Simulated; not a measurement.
`[CH3][Sn][Br]` + `N[SiH]1[SiH2]O[SiH2]1` → `[NH2][Sn][Br]` + `C[SiH]1[SiH2]O[SiH2]1`  (redistribution)

Calculated with an electronic-structure code (gas phase, PBE0-D4/def2-TZVP geometries, no zero-point term in ΔE). CBS: MP2 limit from def2 TZ/QZ plus the TZ coupled-cluster correction, frozen cores. Functionals use def2-TZVPP. B3LYP here is the variant with VWN-RPA as its local correlation; programs differ in this. Elements past krypton have def2 core potentials. For Br, Sn outer-core shells are correlated without core-valence functions, which leaves a few kJ/mol of doubt a bond. Scalar relativity is left out up to krypton. Each species was taken in one conformer, which may not be the lowest.

`[CH3][Sn][Br]`:

Z-matrix (Å, degrees):
```
C
Sn 1 2.178
H 1 1.094 2 109.2
H 1 1.093 2 109.3 3 117.3
H 1 1.092 2 111.9 3 -121.2
Br 2 2.537 1 94.1 3 -59.6
```

`N[SiH]1[SiH2]O[SiH2]1`:

Z-matrix (Å, degrees):
```
Si
Si 1 2.374
Si 1 2.750 2 54.3
O 1 1.677 2 88.7 3 -6.1
H 1 1.489 2 121.1 3 -118.3
H 1 1.492 2 117.3 3 106.5
N 2 1.717 1 126.5 3 -115.6
H 2 1.489 1 113.0 3 109.6
H 3 1.488 1 129.3 2 -102.8
H 3 1.491 1 118.3 2 104.2
H 7 1.007 2 120.1 1 -105.6
H 7 1.006 2 121.2 1 42.1
```

`[NH2][Sn][Br]`:

Cartesian coordinates in Å:
```
N -0.698 0.376 -0.054
Sn 0.664 -0.516 -1.224
Br 2.190 -1.110 0.722
H -0.608 0.450 0.948
H -1.548 0.800 -0.392
```

`C[SiH]1[SiH2]O[SiH2]1`:

```xyz
13

C     1.117   -1.605    0.898
Si   -0.343   -0.458    0.623
Si    0.016    1.845    0.267
O    -0.595    1.711   -1.287
Si   -0.999    0.110   -1.570
H     1.487   -1.517    1.922
H     1.934   -1.362    0.216
H     0.827   -2.644    0.729
H    -1.466   -0.781    1.548
H    -0.780    2.825    1.054
H     1.427    2.321    0.232
H    -2.436   -0.003   -1.941
H    -0.189   -0.441   -2.692
```

```json
{"level": "PBE-D4", "ΔE (kJ/mol)": "-41.7", "difference from CCSD(T)/CBS": "-5.3"}
{"level": "r2SCAN-D4", "ΔE (kJ/mol)": "-41.5", "difference from CCSD(T)/CBS": "-5.1"}
{"level": "PBE0-D4", "ΔE (kJ/mol)": "-37.3", "difference from CCSD(T)/CBS": "-0.9"}
{"level": "B3LYP-D4", "ΔE (kJ/mol)": "-36.6", "difference from CCSD(T)/CBS": "-0.2"}
{"level": "ωB97X-V", "ΔE (kJ/mol)": "-37.5", "difference from CCSD(T)/CBS": "-1.1"}
{"level": "ωB97M-V", "ΔE (kJ/mol)": "-36.0", "difference from CCSD(T)/CBS": "0.4"}
{"level": "B2PLYP", "ΔE (kJ/mol)": "-37.5", "difference from CCSD(T)/CBS": "-1.1"}
{"level": "PBE", "ΔE (kJ/mol)": "-41.2", "difference from CCSD(T)/CBS": "-4.8"}
{"level": "r2SCAN", "ΔE (kJ/mol)": "-41.3", "difference from CCSD(T)/CBS": "-4.9"}
{"level": "PBE0", "ΔE (kJ/mol)": "-36.8", "difference from CCSD(T)/CBS": "-0.4"}
{"level": "B3LYP", "ΔE (kJ/mol)": "-35.8", "difference from CCSD(T)/CBS": "0.6"}
{"level": "HF/def2-TZVPP", "ΔE (kJ/mol)": "-25.0", "difference from CCSD(T)/CBS": "11.4"}
{"level": "MP2/def2-TZVPP", "ΔE (kJ/mol)": "-37.7", "difference from CCSD(T)/CBS": "-1.3"}
{"level": "SCS-MP2/def2-TZVPP", "ΔE (kJ/mol)": "-35.7", "difference from CCSD(T)/CBS": "0.7"}
{"level": "CCSD/def2-TZVPP", "ΔE (kJ/mol)": "-32.6", "difference from CCSD(T)/CBS": "3.8"}
{"level": "CCSD(T)/def2-TZVPP", "ΔE (kJ/mol)": "-35.4", "difference from CCSD(T)/CBS": "1.0"}
{"level": "HF/def2-QZVPP", "ΔE (kJ/mol)": "-24.5", "difference from CCSD(T)/CBS": "11.9"}
{"level": "MP2/def2-QZVPP", "ΔE (kJ/mol)": "-38.1", "difference from CCSD(T)/CBS": "-1.7"}
{"level": "SCS-MP2/def2-QZVPP", "ΔE (kJ/mol)": "-35.9", "difference from CCSD(T)/CBS": "0.5"}
{"level": "HF/CBS(def2)", "ΔE (kJ/mol)": "-24.4", "difference from CCSD(T)/CBS": "12.0"}
{"level": "MP2/CBS(def2)", "ΔE (kJ/mol)": "-38.7", "difference from CCSD(T)/CBS": "-2.3"}
{"level": "CCSD/CBS(def2)", "ΔE (kJ/mol)": "-33.6", "difference from CCSD(T)/CBS": "2.8"}
{"level": "CCSD(T)/CBS", "ΔE (kJ/mol)": "-36.4", "difference from CCSD(T)/CBS": "0"}
```

Largest T1 diagnostic among the species: 0.014.

From PBE to PBE0 (25 % exact exchange), in def2-TZVPP and without D4, ΔE moves by +4.3 kJ/mol. In def2-TZVPP, CCSD(T) changes the Hartree–Fock value by −10.4 kJ/mol (the triples alone add −2.9 kJ/mol) and MP2 changes it by −12.7 kJ/mol.

CCSD(T)/CBS has its own doubt, a few kJ/mol and more with outer-core shells, so smaller differences from it don't rank the levels.

Wall-clock times of runs on species here (5 to 13 atoms): PBE-D4/def2-TZVPP single point (4 runs), 1.4 to 3.6 s each on 2 to 4 threads; r2SCAN-D4/def2-TZVPP single point (4 runs), 2.5 to 7.5 s each on 2 to 4 threads; B97M-V/def2-TZVPP single point (3 runs), 4.4 to 11 s each on 2 to 4 threads; wB97M-V/def2-TZVPP single point (4 runs), 6.5 to 18 s each on 2 to 4 threads; PBE0-D4/def2-TZVP relaxation (4 runs), 17 to 68 s each on 2 to 4 threads; CCSD(T)/def2-TZVPP single point (4 runs), 5.5 s to 4.9 min each on 2 to 4 threads, plus one NVIDIA H100 GPU for one of the runs. The processor was Arm Neoverse V1 (where recorded). Some hosts and some GPUs were shared, so the times are rough. The program was a development build.
